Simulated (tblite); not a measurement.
Compound: C₄H₁₂PSi (charge -1).
Atom-mapped SMILES: `[CH3:1][Si:2]([CH3:3])([CH3:4])[CH2:5][PH-:6]` (hydrogens: H7, H8, H9 on C1; H10, H11, H12 on C3; H13, H14, H15 on C4; H16, H17 on C5; H18 on P6)

Computed geometry: GFN2-xTB, gas phase.

Problem. Give the optimised bond lengths and angles.

Solution. 
```tsv
bond	length (Å)
C1–Si2, Si2–C3	1.915
Si2–C4	1.927
Si2–C5	1.894
C5–P6	1.881
C1–H7 and 8 like bonds	1.086
C5–H16, C5–H17	1.092
P6–H18	1.367
```

Bonds in one row agree within 0.01 Å and their mean is given. A selection of angles:
```tsv
angle	degrees
Si2–C1–H7	112.2
Si2–C1–H9	109.2
H7–C1–H8	107.9
C1–Si2–C3	108.5
C1–Si2–C4	105.1
C1–Si2–C5	112.6
C3–Si2–C5	111.0
Si2–C3–H11	107.9
Si2–C3–H12	112.7
Si2–C5–P6	110.9
Si2–C5–H16	110.7
Si2–C5–H17	113.0
P6–C5–H16	105.3
P6–C5–H17	109.2
H16–C5–H17	107.4
C5–P6–H18	93.5
```

Torsions: C1–Si2–C5–P6 65° (synclinal). The mirror-image conformer, all signs reversed, is as good.

The C–Si distances run from 1.894 Å (Si2–C5, drawn single) to 1.927 Å (Si2–C4, drawn single), a spread of 0.033 Å. P6 (phosphorus bonded to C and H) is bent (angle 93.5°). Of the pairs four or more bonds apart, P6···H11 is among the closest relative to their van der Waals radii: 3.09 Å, 103 % of the sum of Bondi's values. Si2 (four-coordinate silicon) is distorted tetrahedral (angles from 105.1° to 112.6°).

Its GFN2-xTB frequencies are all real (lowest 46 cm⁻¹). Torsions: Si2–C5–P6–H -68°. 2 starts were optimised and ended at 0.00 and 1.37 kcal/mol (GFN2-xTB); the lowest of these is shown.

Wall times with 18 atoms in the input: GFN2-xTB harmonic vibrations run, 0.7 s; GFN2-xTB geometry optimisation, 1.2 s. They ran on one thread of Arm Neoverse V1. The times give a sense of scale, and aren't a controlled comparison. The hosts were shared with other jobs, which can slow a run.
